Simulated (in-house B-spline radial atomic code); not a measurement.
Radial electron density of Np, [Rn] (5f5/2)4 (6d3/2)1 7s2. Method: Dirac-Hartree-Fock, average of the jj configuration, Fermi nucleus of rms radius 5.74355 fm. Calculated with an all-electron radial atomic-structure program (B-spline basis).

Columns: r (bohr), 4πr²n(r) (electrons per bohr), bar.

```
0.000273    3.895 #
0.000346    5.547 #
0.000438    7.816 ##
0.000556    10.96 ###
0.000705    15.22 ####
0.000894    20.94 #####
 0.00113    28.38 #######
 0.00144    38.35 #########
 0.00182    50.49 ############
 0.00231     65.5 ################
 0.00293    82.82 ####################
 0.00371    101.4 #########################
 0.00471    119.8 #############################
 0.00597    134.9 #################################
 0.00757    143.7 ###################################
  0.0096    144.3 ###################################
  0.0122    137.4 ##################################
  0.0154      129 ###############################
  0.0196      128 ###############################
  0.0248    141.4 ###################################
  0.0315      165 ########################################
  0.0399    180.3 ############################################
  0.0506    171.7 ##########################################
  0.0641    150.4 #####################################
  0.0813      149 ####################################
   0.103    170.6 ##########################################
   0.131    169.1 #########################################
   0.166    128.9 ###############################
    0.21    108.6 ###########################
   0.267    125.4 ###############################
   0.338    114.8 ############################
   0.429    69.61 #################
   0.543    44.22 ###########
   0.689    38.92 ##########
   0.874    28.77 #######
    1.11     17.6 ####
     1.4    11.86 ###
    1.78    7.585 ##
    2.26    3.861 #
    2.86    1.812 
    3.63    1.012 
     4.6    0.597 
    5.84   0.2716 
     7.4  0.08173 
    9.39  0.01419 
    11.9  0.00126 
    15.1 4.645e-05
```

On this grid the curve has 4 maxima, near 0.0096, 0.0399, 0.103, 0.267 bohr.

The 6d3/2 radial function P(r) = rR(r), positive near the nucleus, with its small component Q(r) (sign convention: Q ≈ (P' + κP/r)/2c):

```tsv
r (bohr)	P	Q
0.00471	0.0006299	0.001405
0.00757	0.001922	0.003084
0.0122	0.005867	0.006372
0.0196	0.01695	0.01179
0.0315	0.04387	0.01828
0.0506	0.09202	0.02073
0.0813	0.1289	0.01139
0.131	0.05188	-0.006577
0.21	-0.1417	-0.01071
0.338	-0.1124	0.003276
0.543	0.2258	0.006899
0.874	0.1737	-0.002043
1.4	-0.3544	-0.004639
2.26	-0.6278	-0.002069
3.63	-0.4607	-0.0003275
5.84	-0.1809	8.04e-05
9.39	-0.03108	3.487e-05
15.1	-0.001391	2.182e-06
```

The calculation behind this took 1.8 s on one thread (processor not recorded).
